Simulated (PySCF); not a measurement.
## MP2, SCS-MP2 and SOS-MP2 from spin components

System: isobutene (C$_{4}$H$_{8}$), singlet, at a GFN2-xTB geometry. Level: PySCF with MP2/6-31G**. Sums are taken with unrounded values, so a last digit can differ.

Input for PySCF:
```python
from pyscf import gto, scf, mp

mol = gto.Mole()
mol.atom = '''
    C    -0.00358310   -0.00726810    1.44953113
    C    -0.00031404   -0.00063701    0.12704302
    H    -0.00279626    0.90390212    2.02374365
    H    -0.00718605   -0.92415062    2.01456675
    C     0.00471228    1.26727735   -0.67219236
    H     0.00522655    2.14004904   -0.02485143
    H     0.88583506    1.30548006   -1.31233657
    H    -0.87305594    1.30972549   -1.31666310
    C    -0.00135772   -1.26047284   -0.68488177
    H    -0.00505058   -2.13969210   -0.04633590
    H    -0.87930414   -1.29223249   -1.32972503
    H     0.87958687   -1.29647792   -1.32539850
'''
mol.basis = '6-31g**'
mol.verbose = 4
mol.build()

mf = scf.RHF(mol)
mf.kernel()

pt = mp.MP2(mf)
pt.kernel()
print('E(MP2) = %.10f' % pt.e_tot)
```

It gave an SCF energy of -156.123389 Eh, a same-spin correlation energy of -0.129022 Eh and an opposite-spin one of -0.444667 Eh.

Question: Work out the MP2, SCS-MP2 (6/5 and 1/3) and SOS-MP2 (1.3 and 0) correlation and total energies.

Answer: MP2: -0.444667 + (-0.129022) = -0.573689 Eh, total -156.697079 Eh, as the program printed. SCS-MP2: 1.2 × (-0.444667) + (-0.129022)/3 = -0.576608 Eh, total -156.699997 Eh. SOS-MP2: 1.3 × (-0.444667) = -0.578067 Eh, total -156.701456 Eh. Opposite spins carry 78 % of the MP2 correlation; same-spin pairs are already kept apart by exchange.
